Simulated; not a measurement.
Ideal-gas functions of `C=[CH][GeH][F]` radical at 800 K and 1 bar, from a frequency run at PBE0-D4/def2-TZVP.

Molar mass 119.66 g/mol, point group C1 (symmetry number 1), electronic degeneracy 2, moments of inertia 58.848, 134.873, 190.501 u Å². Harmonic wavenumbers (cm⁻¹, unscaled): 118, 158, 332, 421, 570, 641, 675, 682, 992, 1001, 1023, 1272, 1425, 1637, 2052, 3137, 3163, 3227.

Use S(trans) = R[1.5 ln M + 2.5 ln T − 1.1517]; rotational temperatures θ = 24.2544 K / I; S(rot) = R[ln(√π/σ · √(T³/θAθBθC)) + 1.5]; for each mode x = 1.438777 ν̃/T, S = R[x/(eˣ − 1) − ln(1 − e⁻ˣ)] and H = RT x/(eˣ − 1); 1 cm⁻¹ = 0.0119627 kJ/mol; R = 8.31446 J/(mol·K).

By hand: the entropy, in J/(mol·K).

Translation 189.0. Rotation: θ = 0.4122, 0.1798, 0.1273 K, giving 120.0. Vibration, mode by mode: 21.22, 18.80, 12.72, 10.82, 8.46, 7.58, 7.19, 7.12, 4.52, 4.47, 4.33, 3.04, 2.45, 1.81, 1.00, 0.20, 0.19, 0.17, in all 116.1. Electronic 5.8. Sum 430.9 J/(mol·K).

By hand: H − E and G − E in kJ/mol, counted from the electronic energy.

Zero-point energy ½ × 22526 × 0.0119627 = 134.7; thermal vibration 47.5; translation, rotation and pV give 4 RT = 26.6. H − E = 208.8 kJ/mol, and G − E = 208.8 − 800 × 430.9/1000 = -135.9 kJ/mol.

Vibration gives 27 % of the entropy, 21.2 J/(mol·K) of it from the mode under 150 cm⁻¹: soft modes count most, and the harmonic formula is weakest for them. The sum counts one conformer and one mirror image; others add a mixing term.

Wall-clock times of runs on this molecule (8 atoms): PBE0-D4/def2-TZVP relaxation, 25 s; PBE0-D4/def2-TZVP vibrational analysis, 87 s. They ran on 4 threads of Arm Neoverse V2. The hosts were shared, so the times are rough. The program was a development build.
